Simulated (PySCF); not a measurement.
B(F)3(HOMe) (CH₄BF₃O), SMILES CO.FB(F)F (of its parts, which are bonded in the computed structure), neutral, multiplicity 1.

Coordinates come from a r2SCAN-D4/def2-SVP optimisation. The structure was generated by enumeration; whether it is a known compound was not checked.

Two levels are set side by side: TDA-PBE/def2-SVPD (PySCF) and TDA-M06-2X/def2-SVPD (PySCF). Vertical, same geometry. The lowest singlet is HOMO→LUMO 83 %, HOMO−1→LUMO 17 % with PBE and HOMO→LUMO 88 % with the other functional; states are paired by order. Differences are taken from unrounded values.

```
quantity                              TDA-M06-2X
------------------------------------  ----------
lowest singlet excitation (eV)              8.70
lowest triplet excitation (TDA) (eV)        8.38
```

Problem. What does TDA-PBE give, and how far is it from TDA-M06-2X? (An estimate is asked for; the answer gives what the named calculation found.)

Solution. 
```tsv
quantity	TDA-PBE	TDA-PBE minus TDA-M06-2X
lowest singlet excitation (eV)	7.48	-1.22
lowest triplet excitation (TDA) (eV)	7.31	-1.07
```

A lower first singlet is the usual sign of a functional without exact exchange. Differences between two approximate levels are no errors against the true value.

Rough cost on one machine, each run with all the roots and properties that it gave: TDA-M06-2X against TDA-PBE about 10 times.
